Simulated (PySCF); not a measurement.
**Relativistic effects on the NMR shieldings of TcMe(NH3)O3 (SMILES [CH3][Tc](<-[NH3])(=[O])(=[O])=[O])**

Geometry:
```csv
atom,x (Å),y (Å),z (Å)
Tc1,0.019,-0.005,0.169
C2,-0.010,-0.037,2.243
H3,-1.057,-0.007,2.576
H4,0.532,0.841,2.622
H5,0.471,-0.962,2.591
N6,0.024,0.024,-2.342
H7,-0.930,-0.002,-2.699
H8,0.518,-0.783,-2.720
H9,0.470,0.863,-2.710
O10,1.679,-0.040,-0.062
O11,-0.777,1.452,-0.064
O12,-0.839,-1.418,-0.103
```

Method: GIAO shieldings at PBE0/pcSseg-1 (x2c-TZVPall-2c with s functions decontracted on Tc), no solvent, Gaussian nuclear model, structure from PBE0-D3(BJ)/def2-SVP; PySCF integrals, density fitting.

Equivalent atoms are averaged.

Isotropic shieldings, SFX2C-1e:
| atoms | σ (ppm) |
| --- | --- |
| Tc1 | -2344 |
| O10/O11/O12 | -965.1 |
| N6 | 230.0 |
| C2 | 153.1 |
| H3/H4/H5 | 29.88 |
| H7/H8/H9 | 31.55 |

(1) Give the shieldings of the two-component calculation and the changes.

(2) How much does spin–orbit coupling lower the total energy, and what happens to the HOMO–LUMO gap?

Results:

(1) 
| atoms | place against the nearest atom past Zn | spin change | σ, full (ppm) |
| --- | --- | --- | --- |
| Tc1 | itself | +463 | -1881 |
| O10/O11/O12 | bonded | +5.5 | -959.6 |
| N6 | bonded | -2.1 | 227.9 |
| C2 | bonded | -0.6 | 152.4 |
| H3/H4/H5 | 2 bonds away | -0.19 | 29.69 |
| H7/H8/H9 | 2 bonds away | +0.03 | 31.58 |

Spin change: spin–orbit X2C less spin-free X2C; at a heavy nucleus it also holds the spin-dependent field terms, which shield all compounds of the element alike (a few ppm at F already). Among H and C the largest spin change is at C2 (bonded): deshielded by 0.6 ppm, so its chemical shift rises against a spin-free estimate.

(2) With screened-nuclear spin–orbit coupling the energy falls by 8.4 eV, nearly all of it in the cores of the heavy atoms; the gap goes from 5.00 to 4.96 eV.

Timing: of two timed runs behind this (inputs of 12 atoms), the shorter needed 57 s of wall time and the longer 3.5 min, on one thread of Arm Neoverse V1. The hosts were shared with other jobs, which can slow a run.
